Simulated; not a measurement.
Species: Sc+. Configuration: [Ar] 3d1 4s1 (the NIST ground configuration).

Calculated with a radial shooting solver on a logarithmic mesh with Libxc functionals: Dirac Kohn-Sham, exchange-only LDA, spin-unpolarised, spherical densities, finite nucleus; open shells are shared between the two j in proportion to 2j + 1; Fermi nuclear charge, rms radius 3.5459 fm.

Energy parts (hartree):
total: -760.42474
kinetic: 767.80735
electron-nucleus: -1806.99041
Hartree: 314.02711
exchange: -35.26879

Orbitals (lengths in bohr, moments of r in powers of bohr; <r^-3> diverges for s and p1/2):
orbital	occ.	eigenvalue (hartree)	<r^-3>	<1/r>
1s1/2	2	-161.2997	-	20.72
2s1/2	2	-17.56949	-	4.293
2p1/2	2	-14.56076	-	4.229
2p3/2	4	-14.39077	219.4	4.180
3s1/2	2	-2.21609	-	1.307
3p1/2	2	-1.45235	-	1.181
3p3/2	4	-1.43343	24.57	1.171
3d3/2	0.4	-0.32893	1.465	0.7895
3d5/2	0.6	-0.32775	1.450	0.7874
4s1/2	1	-0.33214	-	0.3844

The highest occupied level is 3d5/2 at -8.919 eV. The density falls to 0.001 e/bohr^3 at r = 4.29 bohr. For comparison, the ionisation energy in NIST's Atomic Spectra Database is 12.800 eV (measured). In exact Kohn-Sham theory the highest level is minus the ionisation energy, but local and semilocal functionals leave it too shallow, through self-interaction and a potential that decays too fast; potentials with the right tail come closer. Summed over all electrons, <r^2> = 30.56 bohr^2, which gives a Langevin (diamagnetic) susceptibility term of -24.2 x 10^-6 cm^3/mol. The electron density at the nucleus is 7210 e/bohr^3.

Beside tabulated values, note that spin-unpolarised runs miss the spin-polarisation part of the exchange energy of open shells.

Run time: the run behind this took 0.09 s on one thread (processor not recorded).
